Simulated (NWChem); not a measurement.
```json
[
 {"": "A", "SMILES": "B(Cl)(Cl)S", "formula": "BHSCl2", "geometry optimised at": "PBE0/def2-SVP"},
 {"": "B", "SMILES": "C/C([SiH3])=C/F", "formula": "C3H7FSi", "geometry optimised at": "PBE0/def2-SVP"},
 {"": "C", "SMILES": "[CH3][V]([F])([F])=[S]", "formula": "CH3F2SV", "geometry optimised at": "PBE0/def2-SVP"},
 {"": "D", "SMILES": "[CH3][Al]([OH])[Cl]", "formula": "CH4AlClO", "geometry optimised at": "B3LYP/6-31G* (spherical d)"}
]
```

Problem. Rank by dipole moment, lowest first, as NWChem gives it at BHandHLYP/6-31G*. Flexible species stand in one conformer each, which need not be the lowest.

Solution. D (0.94 D), A (1.37 D), B (1.78 D), C (2.23 D)
